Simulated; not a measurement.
Reaction (ligand exchange at the Si–C bond): `CC(C)([SiH3])S` + `OCF` → `FCO[SiH3]` + `CC(C)S`

Program: an electronic-structure code. Geometries: PBE0-D4/def2-TZVP. ΔE: electronic, gas phase. CCSD(T)/CBS adds triple-zeta CCSD(T) − MP2 to the extrapolated MP2 energy (def2 sets, frozen cores). DFT in def2-TZVPP. One conformer a species, not always the lowest.

`CC(C)([SiH3])S`:

Cartesian coordinates in Å:
```
C 0.907 0.398 1.105
C -0.038 0.245 -0.083
C 0.668 -0.430 -1.255
Si -1.544 -0.791 0.434
S -0.717 1.861 -0.580
H 1.274 -0.579 1.437
H 1.777 1.000 0.823
H 0.419 0.890 1.948
H 0.007 -0.536 -2.116
H 1.534 0.162 -1.568
H 1.031 -1.423 -0.970
H -1.048 -2.132 0.848
H -2.483 -0.948 -0.706
H -2.246 -0.155 1.578
H 0.459 2.436 -0.895
```

`OCF`:

Cartesian coordinates in Å:
```
O -1.070 0.158 -0.037
C 0.298 0.171 0.039
F 0.862 -0.455 -1.055
H -1.387 -0.739 0.103
H 0.682 -0.351 0.923
H 0.615 1.215 0.026
```

`FCO[SiH3]`:

```xyz
9

F     1.484   -0.369   -1.250
C     1.170   -0.685    0.054
O    -0.188   -0.738    0.222
Si   -1.197    0.567    0.033
H     1.587   -1.672    0.265
H     1.631    0.087    0.683
H    -0.546    1.772    0.616
H    -2.433    0.225    0.772
H    -1.507    0.814   -1.395
```

`CC(C)S`:

Cartesian coordinates in Å:
```
C 0.494 -0.968 -0.767
C -0.474 0.083 -0.257
C -0.378 0.276 1.245
S -0.302 1.659 -1.156
H 0.396 -1.109 -1.844
H 1.526 -0.673 -0.558
H 0.314 -1.927 -0.271
H -1.496 -0.218 -0.513
H -0.568 -0.669 1.765
H 0.623 0.614 1.526
H -1.096 1.017 1.597
H 0.960 1.915 -0.768
```

(1) Is it downhill or uphill in electronic energy at CCSD(T)/CBS, and by how much? (Best estimate.)

(2) What do these levels give: B2PLYP, r2SCAN, SCS-MP2/def2-TZVPP, CCSD/def2-TZVPP, CCSD(T)/def2-TZVPP, HF/def2-QZVPP? (An estimate is asked.)

Largest T1 diagnostic among the species: 0.012.

Results:

(1) Computed: Downhill: ΔE = -0.97 eV.

(2) The program gave: B2PLYP -1.08, r2SCAN -1.00, SCS-MP2/def2-TZVPP -1.03, CCSD/def2-TZVPP -1.03, CCSD(T)/def2-TZVPP -0.98, HF/def2-QZVPP -1.33 eV.

From PBE to PBE0 (25 % exact exchange), in def2-TZVPP and without D4, ΔE moves by −0.04 eV. The D4 term adds +0.12 eV with B3LYP and +0.06 eV with PBE0; it sums over pairs of atoms, weighted by their polarisabilities, and B3LYP, whose exchange is more repulsive, gets the larger term.

B3LYP here is the variant with VWN-RPA as its local correlation; programs differ in this.

Wall times of runs on species here (6 to 15 atoms): PBE0-D4/def2-TZVPP single point (4 runs), 0.9 to 4.2 s each on 2 to 4 threads, plus one NVIDIA H100 GPU for one of the runs; MP2/def2-QZVPP single point (4 runs), 4.3 to 22 s each on 2 to 4 threads, plus one NVIDIA H100 GPU for one of the runs; PBE0-D4/def2-TZVP relaxation (4 runs), 6.5 to 45 s each on 2 to 4 threads, plus one NVIDIA H100 GPU for one of the runs; CCSD(T)/def2-TZVPP single point (4 runs), 5.5 to 94 s each on 2 to 4 threads, plus one NVIDIA H100 GPU for one of the runs; PBE0-D4/def2-TZVP vibrational analysis (3 runs), 24 s to 2 min each on 2 to 4 threads. They ran on AMD EPYC 7R13 or Arm Neoverse V1 (where recorded). Some hosts and some GPUs were shared, so the times are rough. The program was a development build.
